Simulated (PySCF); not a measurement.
HO₂, charge -1, singlet, at a GFN2-xTB geometry (a state made from the parent by changing its charge) (in this run its highest filled SCF level lies above zero, so its values depend strongly on the basis, on diffuse functions most of all). Base run: PySCF with DF-M062X/6-31G*.

The PySCF input:
```python
from pyscf import gto, scf, dft

mol = gto.Mole()
mol.atom = '''
    O     0.69941865   -0.35285691    0.01569218
    O    -0.55108711    0.39386625   -0.01870648
    H    -1.18665229   -0.32807469    0.02411448
'''
mol.basis = '6-31g*'
mol.charge = -1
mol.verbose = 5
mol.build()

mf = dft.RKS(mol)
mf.xc = 'm062x'
mf = mf.density_fit(auxbasis='def2-universal-jkfit')
mf.kernel()
mf.analyze()
```

The base run was repeated with changes; each row names its change, and settings that it needs were set with it.

| change | basis functions | E (Eh) | HOMO (eV) | HOMO-LUMO gap (eV) |
|---|---|---|---|---|
| base | 30 | -150.82192 | 1.80 | 8.66 |
| basis = pcseg-0 | 20 | -150.39739 | 2.17 | 7.86 |
| basis = cc-pVDZ | 33 | -150.84193 | 1.90 | 7.60 |
| basis = 6-31+G* | 38 | -150.87083 | 0.01 | 7.72 |
| basis = 6-311++G** | 51 | -150.92433 | -0.07 | 4.38 |
| basis = def2-SVPD | 54 | -150.76752 | -0.17 | 6.26 |
| basis = aug-cc-pVDZ | 55 | -150.90375 | -0.08 | 4.10 |
| basis = aug-pcseg-1 | 55 | -150.85871 | -0.14 | 4.04 |
| basis = 6-311+G(2d,p) | 60 | -150.92762 | -0.03 | 7.45 |
| basis = pc-2 | 74 | -150.93963 | 0.17 | 6.70 |
| basis = def2-TZVPP | 76 | -150.93248 | 0.40 | 7.21 |
| basis = def2-TZVPD | 89 | -150.94325 | -0.23 | 5.19 |
| basis = aug-cc-pVTZ | 115 | -150.94306 | -0.18 | 3.86 |

Totals compare only among sets that treat the same electrons; sets with core potentials leave the core out.
